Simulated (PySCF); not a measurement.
A species of formula C7H10OSSi has this rotational fingerprint, computed with PBE0/pcSseg-1 in PySCF (dipole) on a GFN2-xTB geometry, gas phase:

- Rotational constants: A = 1103, B = 847.1, C = 483.2 MHz
- Dipole components: |μa| = 0.28 D, |μb| = 2.48 D, |μc| = 0.05 D
- Inertial defect: -8.89 u·Å²
- κ: 0.17

Question: Which structure is it? (One computed conformer of each.)
A. `[CH3:1][c:2]1[cH:3][cH:4][c:5]([SH:6])[c:7]([O:8][SiH3:9])[cH:10]1` with C4–C5–S6–H 180°, C5–C7–O8–Si9 180°
B. `[SiH3:1][CH2:2][O:3][c:4]1[cH:5][cH:6][cH:7][cH:8][c:9]1[SH:10]` with Si1–C2–O3–C4 180°, C2–O3–C4–C5 0°, C8–C9–S10–H 180°
C. `[CH:1]#[C:2][CH2:3][C@@H:4]1[CH2:5][SiH2:6][CH:7]=[CH:8][S@:9]1=[O:10]` with C2–C3–C4–C5 -72°, C3–C4–C5–Si6 -173°, C4–C5–Si6–C7 2°, C5–Si6–C7–C8 28°, C7–C8–S9–O10 -164°

Answer: A. It is Cc1ccc(S)c(O[SiH3])c1, an asymmetric top. The candidates at the same level (rigid rotor, commonest isotopes):

| SMILES | A (MHz) | B (MHz) | C (MHz) | μa (D) | μb (D) | μc (D) | Δ (u·Å²) | point group | rotor |
| --- | --- | --- | --- | --- | --- | --- | --- | --- | --- |
| [SiH3]COc1ccccc1S | 1563 | 614.1 | 444.4 | 1.61 | 2.22 | 0.00 | -8.97 | Cs | asymmetric top |
| Cc1ccc(S)c(O[SiH3])c1 | 1103 | 847.1 | 483.2 | 0.28 | 2.48 | 0.05 | -8.89 | – | asymmetric top |
| C#CC[C@@H]1C[SiH2]C=C[S@]1=O | 1345 | 792.1 | 553.5 | 0.95 | 3.45 | 0.23 | -100.58 | C1 | asymmetric top |

`C#CC[C@@H]1C[SiH2]C=C[S@]1=O` has A 22 % too high; `[SiH3]COc1ccccc1S` has A 42 % too high. No structure here is proved a minimum.

Timing: 3 timed runs behind this (PBE0/pcSseg-1 NMR shielding; inputs of 20 atoms) took 66 to 94 s of wall time each, on one thread of Arm Neoverse N1 or Arm Neoverse V1. The hosts were shared with other jobs.
